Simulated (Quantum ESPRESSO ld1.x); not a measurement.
All-electron atom: Po LIX in [Ar] 3d8.

Calculated with ld1.x of Quantum ESPRESSO 7.5: Dirac Kohn-Sham, BLYP, spin-unpolarised, spherical densities, point nucleus; open shells are shared between the two j in proportion to 2j + 1.

Energy parts (Ry):
| part | energy |
|---|---|
| total | -38544.35 |
| kinetic | 46124.17 |
| electron-nucleus | -89964.10 |
| Hartree | 5834.17 |
| exchange-correlation | -538.59 |

Orbitals (lengths in bohr, moments of r in powers of bohr; r(max) is where P^2 peaks):
| orbital | occ. | eigenvalue (Ry) | r(max) | <r^2> | small-component weight |
|---|---|---|---|---|---|
| 1s1/2 | 2 | -7117.15 | 0.0094 | 0.0003351 | 1.03e-01 |
| 2s1/2 | 2 | -1500.24 | 0.055 | 0.004977 | 2.41e-02 |
| 2p1/2 | 2 | -1454.01 | 0.041 | 0.003486 | 2.42e-02 |
| 2p3/2 | 4 | -1271.98 | 0.048 | 0.004644 | 2.11e-02 |
| 3s1/2 | 2 | -545.738 | 0.154 | 0.03056 | 8.64e-03 |
| 3p1/2 | 2 | -525.998 | 0.142 | 0.02749 | 8.57e-03 |
| 3p3/2 | 4 | -482.089 | 0.158 | 0.03287 | 7.75e-03 |
| 3d3/2 | 3.2 | -451.837 | 0.121 | 0.02451 | 7.57e-03 |
| 3d5/2 | 4.8 | -442.288 | 0.125 | 0.02593 | 7.36e-03 |
| 4s1/2 | 0 | -276.591 | 0.319 | 0.1154 | 4.05e-03 |
| 4p1/2 | 0 | -267.997 | 0.311 | 0.1119 | 3.99e-03 |
| 4p3/2 | 0 | -252.419 | 0.335 | 0.1275 | 3.70e-03 |

The highest occupied level is 3d5/2 at -6017.6 eV. For comparison, the ionisation energy in NIST's Atomic Spectra Database is 6084 eV (theoretical). In exact Kohn-Sham theory the highest level is minus the ionisation energy; the functional's error, spin-orbit coupling or QED terms that a run lacks, the filling of open shells and the uncertainty of a tabulated value can all part the two.

Beside tabulated values, note that spin-unpolarised runs miss the spin-polarisation part of the exchange energy of open shells.

Time and hardware: the run behind this took 0.78 s of wall time on one thread (processor not recorded).
